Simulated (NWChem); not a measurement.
Species: C₂H₉AlO; SMILES of its parts COC.[AlH3]

```xyz
13

Al    -0.1972     1.5292    -0.0584
H     -1.6963     1.6986     0.5124
H      1.0498     2.0588     0.8168
H     -0.0191     1.5299    -1.6665
C      1.3345    -1.0129     0.1360
O      0.0236    -0.4523     0.2941
C     -1.0351    -1.3238    -0.1267
H      1.5447    -1.2220    -0.9353
H      2.0498    -0.2629     0.5195
H      1.4113    -1.9488     0.7272
H     -0.9964    -2.2647     0.4603
H     -0.9493    -1.5491    -1.2117
H     -1.9832    -0.7919     0.0725
```
Atoms are numbered in this order, from 1.

Results from NWChem. Geometry: optimised at PBE-D3(BJ)/def2-SVP. Atomic charges in e: unrestrained fits to the electrostatic potential beside Mulliken populations; buried atoms are poorly determined by the fit.

Problem. Estimate the computed values for B3LYP/def2-SVP. Quantities: ESP Al1; Mulliken Al1; ESP C5; Mulliken C5; ESP O6; Mulliken O6; ESP C7; Mulliken C7; relative RMS misfit of the potential (%).

Solution. 
* **ESP Al1**: 0.55
* **Mulliken Al1**: 0.46
* **ESP C5**: 0.12
* **Mulliken C5**: 0.17
* **ESP O6**: -0.18
* **Mulliken O6**: -0.46
* **ESP C7**: 0.12
* **Mulliken C7**: 0.17
* **relative RMS misfit of the potential (%)**: 24
